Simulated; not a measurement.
Species: H$_{4}$AlSSi, SMILES `[SiH3][Al-][SH]` (charge -1, multiplicity 1).

Give a relaxed geometry from B3LYP-D3(BJ)/def2-TZVPD.

Several could match; the one computed here: the end point of this relaxation (other conformers can exist; outside a Z-matrix the atoms follow the SMILES, hydrogens last).
Bond lengths (Å): Si1–Al2 2.620, Si1–H4 1.512, Si1–H5 1.511, Si1–H6 1.512, Al2–S3 2.342, S3–H7 1.345. Angles (°): Al2–Si1–H4 112.9, Al2–Si1–H5 123.5, Al2–Si1–H6 112.6, H4–Si1–H5 102.0, H4–Si1–H6 101.0, H5–Si1–H6 102.0, Si1–Al2–S3 90.5, Al2–S3–H7 97.6.
